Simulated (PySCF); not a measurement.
Compound: C₇H₈.
Geometry (GFN2-xTB, Å), atoms numbered from 1 in this order:
```xyz
15
C7H8 angstrom
C      1.4508   -0.0905    0.1433
C      0.4438   -1.1040   -0.3328
C     -0.8730   -0.9201    0.3728
C     -0.7018   -0.4285   -1.0374
C     -0.6616    1.0174   -0.5288
C      0.5033    1.0458    0.4237
C     -0.8327    0.5258    0.8817
H      2.1812    0.1603   -0.6276
H      1.9766   -0.4208    1.0406
H      0.7590   -2.0895   -0.6385
H     -1.4822   -1.7124    0.7687
H     -1.1517   -0.7630   -1.9546
H     -1.0790    1.8741   -1.0265
H      0.8719    1.9887    0.7969
H     -1.4090    0.9248    1.6968
```

Jobs on this species (15 atoms, 50 electrons) with PySCF (density fitting). Hardware of each: AMD EPYC 9R14, one thread (shared host). Other jobs ran on the host; a repeat could differ by tens of per cent or more. Peak memory is the resident size of the whole Python process, interpreter and libraries included.

```tsv
level and settings	work	basis functions	SCF cycles	wall time	peak memory
KT2/6-311G**, IEF-PCM acetonitrile, grid level 3, fitting basis def2-universal-jkfit	shieldings, ring-centre shieldings	174	?	?	?
OLYP/3-21G	spin–spin couplings from 15 perturbed nuclei, spin–dipole term left out	79	?	?	?
PBE0/def2-SVPD	6 singlets by full TDDFT, 2 Tamm–Dancoff triplets, polarisability, density and orbital grids written	204	12	21 s	0.85 GiB
PBE0/pcSseg-1	shieldings, ring-centre shieldings, charges and field gradients, density and orbital grids written	159	12	17 s	0.74 GiB
B97-2/pcSseg-1, IEF-PCM cyclohexane	shieldings, ring-centre shieldings	159	12	12 s	0.89 GiB
BHandHLYP/6-311+G(2d,p)	spin–spin couplings from 15 perturbed nuclei, spin–dipole term left out	237	12	26 s	0.91 GiB
WP04/def2-SVPD	shieldings, ring-centre shieldings	204	13	16 s	0.83 GiB
HSE06/pcSseg-1, fitting basis def2-universal-jkfit	shieldings, ring-centre shieldings, charges and field gradients	159	9	22 s	0.75 GiB
```

**Question.** Fill in the missing figures.

**Answer.** 
- KT2/6-311G**, IEF-PCM acetonitrile, grid level 3, fitting basis def2-universal-jkfit; shieldings, ring-centre shieldings: 17 s, 0.82 GiB, 10 SCF cycles
- OLYP/3-21G; spin–spin couplings from 15 perturbed nuclei, spin–dipole term left out: 5.6 s, 0.46 GiB, 12 SCF cycles

**Question.** What do all jobs in the table cost together?

**Answer.** About 2.3 min; the longest takes about 19 % of that, and about 4.6 times as long as the shortest.
